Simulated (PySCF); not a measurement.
C5H12Se.
Atom-mapped SMILES: `[CH3:1][CH2:2][CH2:3][Se:4][CH2:5][CH3:6]` (hydrogens: H7, H8, H9 on C1; H10, H11 on C2; H12, H13 on C3; H14, H15 on C5; H16, H17, H18 on C6)

Computed with PySCF at wB97X-D/def2-SVPD, non-relativistic, on one gas-phase PBE0-D3(BJ)/def2-SVP geometry that isn't relaxed in the solvent. The solvent is an IEF-PCM continuum (van der Waals radii × 1.2). The model holds no explicit solvent molecules, cavitation or dispersion. Spin–orbit coupling is left out although an atom past zinc is present.

Gas phase at wB97X-D/def2-SVPD: HOMO -7.73 eV, LUMO 1.79 eV, dipole 1.62 D.

Problem. What does the continuum do to the energy, the frontier levels and the dipole at wB97X-D/def2-SVPD in chloroform?

Solution. 
```csv
solvent,ε,E(solvent) − E(gas) (kJ/mol),polarisation term (kJ/mol),distortion of the solute (kJ/mol),HOMO (eV),LUMO (eV),dipole (D)
chloroform,4.711,-9.32,-10.59,1.27,-7.85,1.80,2.19
```

The polarisation term is half the interaction of the solute with the surface charges that it induces; the rest is the cost of distorting the solute's density. The sum is the electrostatic part of solvation alone.

Problem. Which radius a makes the point-dipole formula ΔE = −[(ε − 1)/(2ε + 1)]·μ²/a³ give the value in chloroform, with the gas-phase dipole?

Solution. μ = 0.639 au and |ΔE| = 0.00355 Eh give a = 1.82 Å; the farthest nucleus lies 4.22 Å from the centroid of the nuclei, so such a sphere wouldn't even hold the nuclei. The formula assumes a rigid point dipole at the centre of a sphere.

Problem. How does the static polarisability (wB97X-D/def2-SVPD, frozen core, with the continuum's full static response) change?

Solution. 
```json
{"medium": "gas", "isotropic (au)": "92.7", "principal values (au)": "78.0, 83.9, 116.4", "⟨r²⟩ of the electrons (bohr²)": "1243.9"}
{"medium": "chloroform", "isotropic (au)": "116.4", "principal values (au)": "101.7, 109.0, 138.4", "⟨r²⟩ of the electrons (bohr²)": "1243.0"}
```

The isotropic value in chloroform is 1.26 times the gas-phase one; no cavity-field correction is applied. ⟨r²⟩ is taken about the centre of nuclear charge.

Time: 97 s; peak memory 1.2 GiB. Hardware: an AMD EPYC with one thread (shared host). This is the whole response run at wB97X-D/def2-SVPD in chloroform, SCF included.

Conformer computed: `[CH3:1][CH2:2][CH2:3][Se:4][CH2:5][CH3:6]`: C1–C2–C3–Se4 -65°, C2–C3–Se4–C5 -179°, C3–Se4–C5–C6 179°.

The pairwise dispersion term of wB97X-D wasn't added to the energies; at a given geometry it leaves orbitals and properties as they are.
